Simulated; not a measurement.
Task: These are the eigenvalues of the occupied orbitals of an atom or ion with whole-number occupations (hartree). Method: Dirac Kohn-Sham, PBEsol, spin-unpolarised, spherical densities, finite nucleus; Fermi nuclear charge, rms radius of each element as measured or else 0.836 A^(1/3) + 0.57 fm; computed with a radial shooting solver on a logarithmic mesh with Libxc functionals.

orbital  eigenvalue
1s1/2     -4842.564
2s1/2     -926.5219
2p1/2     -896.4903
2p3/2     -712.9824
3s1/2     -240.9343
3p1/2     -226.9447
3p3/2     -184.0799
3d3/2     -161.8516
3d5/2     -153.4253
4s1/2     -66.31377
4p1/2     -59.85049
4p3/2     -48.37027
4d3/2     -38.08245
4d5/2     -36.01078
4f5/2     -22.45814
4f7/2     -21.89413
5s1/2     -18.24887
5p1/2     -15.62181
5p3/2     -12.70923
5d3/2      -8.82992
5d5/2      -8.38917
6s1/2      -5.81004
6p1/2      -4.94055
6p3/2      -4.31575
5f5/2      -4.10555

Which element is it, and in what charge state? The configuration may be excited. Open shells, if any, fill j = l - 1/2 first.

Result: Z = 97, berkelium, charge +8: Bk8+ in [Hg] 5f6 6p3. The list shows which subshells hold electrons but not how many an open one holds; the 1s level, -4842.6 hartree, gives Z - s = 98.4 by -(Z - s)^2/2, which with screening and relativity narrows Z to a few neighbours, and the depths of the outer levels then fix element, charge and occupations together.

Cost: the run behind this needed 0.14 s (wall time) on one thread (processor not recorded).
